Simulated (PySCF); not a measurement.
C3H5BO3, SMILES O1C(=O)B(CO)C1. Atoms are numbered in the order given.

```xyz
12

O     -0.4764     1.9716    -0.4554
C     -0.6818     0.8246    -0.1852
O     -1.9201     0.2505     0.0277
C     -1.4161    -1.1094     0.3086
B      0.0652    -0.5819     0.1148
C      1.5325    -1.0231     0.2979
O      2.5264    -0.1612    -0.2144
H     -1.8011    -1.8302    -0.4319
H     -1.7202    -1.4397     1.3156
H      1.6297    -1.1745     1.4069
H      1.7061    -2.0366    -0.1105
H      2.2120     0.7504    -0.1448
```

The structure is a stationary point at B3LYP-D3(BJ)/def2-SVP. This is a generated structure with no PubChem entry under its InChIKey; it may be hypothetical. One conformer was computed; it need not be the lowest.

Level of theory: PySCF with CAM-B3LYP/def2-TZVP.

Atomic charges (e):

```csv
atom,meta-Löwdin,IAO
O1,-0.40,-0.41
C2,0.43,0.43
O3,-0.36,-0.37
C4,-0.11,-0.20
B5,0.19,0.27
C6,-0.10,-0.18
O7,-0.53,-0.55
H8,0.13,0.16
H9,0.13,0.16
H10,0.13,0.15
H11,0.14,0.17
H12,0.34,0.36
```

Computed Mayer and Wiberg (Löwdin basis) orders of the bonds:
```csv
bond,Mayer,Wiberg
O1–C2,2.09,2.74
C2–O3,1.11,1.58
O3–C4,0.92,1.26
C2–B5,0.98,1.00
C4–B5,1.01,1.18
B5–C6,1.11,1.31
C6–O7,1.01,1.58
C4–H8,0.94,0.86
C4–H9,0.94,0.86
C6–H10,0.89,0.79
C6–H11,0.94,0.82
O7–H12,0.89,1.01
```
